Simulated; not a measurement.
The numbers below are computed, except where a source is named.
Species: U3+. Configuration: [Rn] 5f3.

Level of theory: non-relativistic Kohn-Sham, SCAN, spin-polarised, spherical densities, point nucleus; open shells are filled with parallel spins first (spin-orbit coupling, left out, can overturn this in heavy ions); meta-GGA in the generalised Kohn-Sham scheme; relativity is left out, which matters for an element this heavy (a radial shooting solver on a logarithmic mesh with Libxc functionals).

Energy parts (eV):
| part | energy |
|---|---|
| total | -698483.66 |
| kinetic | 698344.94 |
| electron-nucleus | -1654848.73 |
| Hartree | 269890.66 |
| exchange-correlation | -11870.53 |

Orbitals (lengths in bohr, moments of r in powers of bohr; r(max) is where P^2 peaks):
| orbital | occ. | eigenvalue (eV) | <r^2> | r(max) |
|---|---|---|---|---|
| 1s down | 1 | -100572.5 | 0.0003609 | 0.01091 |
| 1s up | 1 | -100572.5 | 0.0003609 | 0.01091 |
| 2s up | 1 | -17481.11 | 0.005539 | 0.05900 |
| 2s down | 1 | -17481.06 | 0.005539 | 0.05900 |
| 2p up | 3 | -16908.14 | 0.004069 | 0.04571 |
| 2p down | 3 | -16908.11 | 0.004069 | 0.04571 |
| 3s up | 1 | -4432.928 | 0.03336 | 0.1594 |
| 3s down | 1 | -4432.610 | 0.03336 | 0.1594 |
| 3p up | 3 | -4150.677 | 0.03048 | 0.1494 |
| 3p down | 3 | -4150.366 | 0.03048 | 0.1494 |
| 3d up | 5 | -3624.672 | 0.02310 | 0.1167 |
| 3d down | 5 | -3624.390 | 0.02310 | 0.1167 |
| 4s up | 1 | -1140.764 | 0.1497 | 0.3476 |
| 4s down | 1 | -1140.627 | 0.1497 | 0.3476 |
| 4p up | 3 | -1009.862 | 0.1506 | 0.3445 |
| 4p down | 3 | -1009.695 | 0.1506 | 0.3446 |
| 4d up | 5 | -767.2539 | 0.1500 | 0.3325 |
| 4d down | 5 | -767.0146 | 0.1500 | 0.3325 |
| 4f up | 7 | -434.0567 | 0.1420 | 0.2828 |
| 4f down | 7 | -433.6519 | 0.1419 | 0.2829 |
| 5s up | 1 | -268.0978 | 0.6392 | 0.7186 |
| 5s down | 1 | -266.4844 | 0.6372 | 0.7173 |
| 5p up | 3 | -217.5869 | 0.6993 | 0.7409 |
| 5p down | 3 | -215.7863 | 0.6969 | 0.7394 |
| 5d up | 5 | -129.8193 | 0.8793 | 0.7970 |
| 5d down | 5 | -127.6184 | 0.8767 | 0.7949 |
| 6s up | 1 | -59.0282 | 3.089 | 1.534 |
| 6s down | 1 | -57.7999 | 3.172 | 1.550 |
| 6p up | 3 | -44.5666 | 3.804 | 1.684 |
| 6p down | 3 | -43.5025 | 3.898 | 1.686 |
| 5f up | 3 | -32.4457 | 1.924 | 1.003 |

The highest occupied level is 5f up at -32.446 eV. The density falls to 0.001 e/bohr^3 at r = 3.63 bohr. The spin density at the nucleus is 0.399 e/bohr^3 (1s 0.005, 2s -0.232, 3s -0.546, 4s 0.275, 5s -2.473, 6s 3.371). Virial ratio -V/T = 2.00020.

Empty levels of this run are not shown, since the potential may be unsettled where no density lies.

The calculation behind this needed 0.26 s of wall time on one thread (processor not recorded).
